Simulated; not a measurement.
Values are calculated unless marked as measured or tabulated.
Pb, configuration [Hg] 6p2.

Level of theory: Dirac Kohn-Sham, LDA (Slater exchange, Perdew-Wang correlation), spin-unpolarised, spherical densities, point nucleus; open shells fill j = l - 1/2 first (a radial shooting solver on a logarithmic mesh with Libxc functionals).

Energy parts (eV):
| part | energy |
|---|---|
| total | -569190.21 |
| kinetic | 662630.23 |
| electron-nucleus | -1441264.83 |
| Hartree | 219754.64 |
| exchange-correlation | -10310.24 |

Orbitals (lengths in bohr, moments of r in powers of bohr):
orbital  occ.  eigenvalue (eV)      <r>
1s1/2       2        -87911.38  0.01606
2s1/2       2        -15710.62  0.06693
2p1/2       2        -15090.16  0.05489
2p3/2       4        -12902.52  0.06381
3s1/2       2        -3769.633   0.1741
3p1/2       2        -3489.331   0.1645
3p3/2       4        -3001.324   0.1808
3d3/2       4        -2539.559   0.1570
3d5/2       6        -2435.651   0.1619
4s1/2       2        -851.7544   0.3843
4p1/2       2        -730.5255   0.3854
4p3/2       4        -610.8113   0.4202
4d3/2       4        -413.1019   0.4248
4d5/2       6        -390.7619   0.4359
4f5/2       6        -134.5129   0.4509
4f7/2       8        -129.4776   0.4572
5s1/2       2        -142.8936   0.8533
5p1/2       2        -101.3744   0.9116
5p3/2       4         -78.7866    1.005
5d3/2       4         -21.7548    1.282
5d5/2       6         -19.1613    1.333
6s1/2       2         -11.5019    2.329
6p1/2       2          -4.2227    3.063
6p3/2       0          -2.8081    3.594
7s1/2       0          -0.3767    8.536

The highest occupied level is 6p1/2 at -4.223 eV. The density falls to 0.001 e/bohr^3 at r = 4.61 bohr.

Cost: the run behind this needed 0.22 s on one thread of Arm Neoverse V2. The host was shared, so the time is rough.
